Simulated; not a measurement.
Reactions of C₂H₉ClSi₂, SMILES `CC[SiH]([SiH3])Cl`.

Gas-phase electronic energies from the program, PBE0-D4/def2-TZVP geometries. CCSD(T)/CBS adds triple-zeta CCSD(T) − MP2 to the extrapolated MP2 energy (def2 sets, frozen cores). Double bonds are as drawn, so ΔE can hold a change between cis and trans. Functionals use def2-TZVPP. B3LYP here is the variant with VWN-RPA as its local correlation; programs differ in this. def2 core potentials past Kr. For Ge, Mg, Sb outer-core shells are correlated without core-valence functions, which leaves a few kJ/mol of doubt a bond. Scalar relativity is left out up to krypton. One conformer a species, not always the lowest.

```json
{"reaction": "`CC[SiH]([SiH3])Cl` + `[F][Al]1[CH2][SiH2]1` → `CC[SiH](F)[SiH3]` + `[Cl][Al]1[CH2][SiH2]1`", "B3LYP-D4 (eV)": "-0.12", "PBE-D4 (eV)": "-0.08", "ωB97X-V (eV)": "-0.13", "HF/CBS(def2) (eV)": "-0.26"}
{"reaction": "`CC[SiH]([SiH3])Cl` + `N=C(O)CO` → `CC[SiH](O)[SiH3]` + `N=C(Cl)CO`", "B3LYP-D4 (eV)": "0.30", "PBE-D4 (eV)": "0.31", "ωB97X-V (eV)": "0.37", "HF/CBS(def2) (eV)": "0.44"}
{"reaction": "`CC[SiH]([SiH3])Cl` + `C[O][GeH]([F])[SH]` → `CC[SiH2][SiH3]` + `C[O][Ge]([F])([SH])[Cl]`", "B3LYP-D4 (eV)": "0.26", "PBE-D4 (eV)": "0.27", "ωB97X-V (eV)": "0.26", "HF/CBS(def2) (eV)": "0.24"}
{"reaction": "`CC[SiH]([SiH3])Cl` + `[CH3][MgH]` → `C[CH2][Mg][CH3]` + `[SiH3][SiH2]Cl`", "B3LYP-D4 (eV)": "0.40", "PBE-D4 (eV)": "0.39", "ωB97X-V (eV)": "0.43", "HF/CBS(def2) (eV)": "0.38"}
{"reaction": "`CC[SiH]([SiH3])Cl` + `COC(O)Cl` → `CO[SiH]([SiH3])Cl` + `CCC(O)Cl`", "B3LYP-D4 (eV)": "-1.21", "PBE-D4 (eV)": "-1.07", "ωB97X-V (eV)": "-1.17", "HF/CBS(def2) (eV)": "-1.33"}
{"reaction": "`CC[SiH]([SiH3])Cl` + `BC=O` → `B[SiH]([SiH3])Cl` + `CCC=O`", "B3LYP-D4 (eV)": "0.16", "PBE-D4 (eV)": "0.19", "ωB97X-V (eV)": "0.12", "HF/CBS(def2) (eV)": "-0.09"}
{"reaction": "`CC[SiH]([SiH3])Cl` + `[CH3][SbH][OH]` → `[SiH3][SiH2]Cl` + `CC[O][SbH][CH3]`", "B3LYP-D4 (eV)": "0.78", "PBE-D4 (eV)": "0.83", "ωB97X-V (eV)": "0.78", "HF/CBS(def2) (eV)": "0.69"}
{"reaction": "`CC[SiH]([SiH3])Cl` + `[SiH3]C/C=C/Cl` → `CC[SiH](Cl)Cl` + `[SiH3]/C=C/C[SiH3]`", "B3LYP-D4 (eV)": "-1.66", "PBE-D4 (eV)": "-1.49", "ωB97X-V (eV)": "-1.67", "HF/CBS(def2) (eV)": "-1.88"}
{"reaction": "`CC[SiH]([SiH3])Cl` + `C=NCF` → `FC[SiH]([SiH3])Cl` + `C=NCC`", "B3LYP-D4 (eV)": "0.43", "PBE-D4 (eV)": "0.45", "ωB97X-V (eV)": "0.45", "HF/CBS(def2) (eV)": "0.40"}
```

Task: Give the CCSD(T)/CBS values in the same order. (Estimate.)

Result: the program gave: -0.11, 0.30, 0.29, 0.31, -1.24, 0.16, 0.84, -1.73, 0.44 eV.

Largest T1 diagnostic: 0.021, for `BC=O`.

Wall-clock times of runs on species here (6 to 15 atoms): PBE-D4/def2-TZVPP single point (27 runs), 0.55 to 11 s each on 2 to 4 threads, plus one NVIDIA H100 GPU for 4 of the runs; B3LYP-D4/def2-TZVPP single point (27 runs), 0.7 to 28 s each on 2 to 4 threads, plus one NVIDIA H100 GPU for 4 of the runs; PBE0-D4/def2-TZVP relaxation (27 runs), 2.3 s to 1.9 min each on 2 to 4 threads, plus one NVIDIA H100 GPU for 5 of the runs; PBE0-D4/def2-TZVP vibrational analysis (17 runs), 11 s to 4.4 min each on 2 to 4 threads. They ran on various AMD EPYC, Arm Neoverse and Intel Xeon processors (where recorded). Some hosts and some GPUs were shared with other jobs. The program was a development build.
